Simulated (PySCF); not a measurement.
CuI (SMILES [Cu][I]), singlet, geometry from GFN2-xTB (such geometries of metal compounds can be far from the true shape) (core potentials on I).

Here is a job for PySCF.
```python
from pyscf import gto, scf, mcscf
import numpy

mol = gto.M(
    atom='''
Cu   -0.00000000   -0.00000000   -1.55408005
I     0.00000000    0.00000000    0.85034569
''',
    basis='def2-svp',
    ecp={'I': 'def2-svp'},
    verbose=4,
)

mf = scf.RHF(mol)
mf.kernel()
mc = mcscf.CASSCF(mf, 5, 4)
mc.fix_spin_(ss=0.0)
mc.kernel()
occ = numpy.linalg.eigvalsh(mc.fcisolver.make_rdm1(mc.ci, mc.ncas, mc.nelecas))[::-1]
ss = mc.fcisolver.spin_square(mc.ci, mc.ncas, mc.nelecas)[0]
print('natural occupations', occ.round(4), ' <S^2>', round(ss, 4))
```

Task: Predict the natural occupations of the active orbitals from PySCF with CASSCF(4,5)/def2-SVP.

Result: 1.98, 1.98, 0.01, 0.01, 0.01

Task: Estimate the total energy that CASSCF(4,5)/def2-SVP returns for this input.

Result: -1935.4440 Eh

Task: Predict the SCF-reference HOMO-LUMO gap from CASSCF(4,5)/def2-SVP.

Result: 8.74 eV

Task: Give the nuclear repulsion energy at the level CASSCF(4,5)/def2-SVP.

Result: 159.5614 Eh

Task: What number of basis functions does CASSCF(4,5)/def2-SVP give?

Result: 57
